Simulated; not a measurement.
A structure relaxed at PBE0-D4/def2-TZVP, charge 0, multiplicity 1:

```xyz
11

O    -1.7460    0.9052    0.9181
Si   -0.7934    0.2273   -0.2549
Ga    0.1134   -1.9353    0.2943
C     0.9729    0.9661   -0.2806
F     1.8142   -0.0862    0.1956
H    -2.2728    1.6667    0.6720
H    -1.4167    0.4973   -1.5865
H     0.2150   -2.4156    1.7850
H     0.6465   -2.8640   -0.8566
H     1.1256    1.8149    0.3899
H     1.3414    1.2238   -1.2763
```

Q: Give its formula and SMILES.

A: CH6FGaOSi, `O[SiH]([GaH2])CF`.

Q: Summarise the bond lengths by kind.

A: 1 × O–Si 1.656 Å; 1 × H–O 0.958 Å; 1 × Ga–Si 2.409 Å; 1 × C–Si 1.915 Å; 1 × H–Si 1.495 Å; 2 × Ga–H 1.569 to 1.572 Å; 1 × C–F 1.429 Å; 2 × C–H 1.092 to 1.093 Å.

Program: an electronic-structure code.

Wall times of runs on this molecule (11 atoms): PBE0-D4/def2-TZVP relaxation, 83 s; PBE0-D4/def2-TZVP vibrational analysis, 3.4 min. They ran on 4 threads of Arm Neoverse V2. The hosts were shared with other jobs. The program was a development build.
